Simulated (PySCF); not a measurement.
Input for PySCF:
```python
from pyscf import gto, scf
from pyscf.geomopt import geometric_solver
from pyscf.hessian import thermo

mol = gto.Mole()
mol.atom = '''
    N    -0.00000000   -0.00000000   -0.54911021
    N     0.00000000    0.00000000    0.54911021
'''
mol.basis = 'def2-svp'
mol.verbose = 3
mol.build()

def method(m):
    mf = scf.RHF(m)
    return mf

conv, mol_eq = geometric_solver.kernel(method(mol), maxsteps=100, convergence_set='GAU_TIGHT')
print('optimisation converged:', conv)
print(mol_eq.tostring(format='xyz'))
mf = method(mol_eq)
mf.kernel()
hess = mf.Hessian().kernel()
freq = thermo.harmonic_analysis(mf.mol, hess)
print('frequencies / cm-1', freq['freq_wavenumber'].round(1))
th = thermo.thermo(mf, freq['freq_au'], 298.15, 101325)
thermo.dump_thermo(mf.mol, th)
```

Q: What does this run give for the dipole moment, harmonic frequencies (imaginary ones negative)?

A: 
```json
{
 "dipole_moment": "0.00 D",
 "harmonic frequencies (imaginary ones negative)": "2792 cm⁻¹"
}
```
